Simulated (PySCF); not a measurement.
CH4AlO, doublet, geometry from GFN2-xTB (such geometries of metal compounds can be far from the true shape) (the spin is typed, not shown lowest); PySCF with PBE0/6-31G*, TDA.

A correct input:

The PySCF input:
```python
from pyscf import gto, scf, dft, tdscf

mol = gto.M(
    atom='''
Al    0.48150362   -0.04123617    0.11228570
C    -0.41396869    1.35111938   -1.08441673
H    -1.16893615    1.93268200   -0.54942268
H    -0.90561057    0.89905323   -1.94943306
H     0.33463285    2.05228361   -1.46144462
O    -0.17921266   -1.30462951    0.94920386
H    -0.60211966   -2.01762885    1.41345568
''',
    basis='6-31g*',
    spin=1,
    verbose=4,
)

mf = dft.UKS(mol)
mf.xc = 'pbe0'
mf.kernel()
td = mf.TDA()
td.nstates = 5
td.kernel()
td.analyze()
```

It converges to -357.89824 Eh.

Edit:
```diff
 mf.xc = 'pbe0'
+mf.max_cycle = 2
 mf.kernel()
```

Task: Predict the outcome of the edited job.

Result: The response ran on an unconverged SCF. The run doesn't converge: `WARN: Ground state SCF is not converged`.

Edit:
```diff
 td.nstates = 5
+td.analyze()
 td.kernel()
-td.analyze()
```

Task: Predict the outcome of the edited job.

Result: td.analyze() was called ahead of td.kernel(). The run stops with an error: `TypeError: unsupported operand type(s) for *: 'NoneType' and 'float'`.

Edit:
```diff
 td.nstates = 5
+td.max_cycle = 1
 td.kernel()
```

Task: Predict the outcome of the edited job.

Result: td.max_cycle is too small. The run doesn't converge: `TD-SCF states [0, 1, 2, 3, 4] not converged.`.
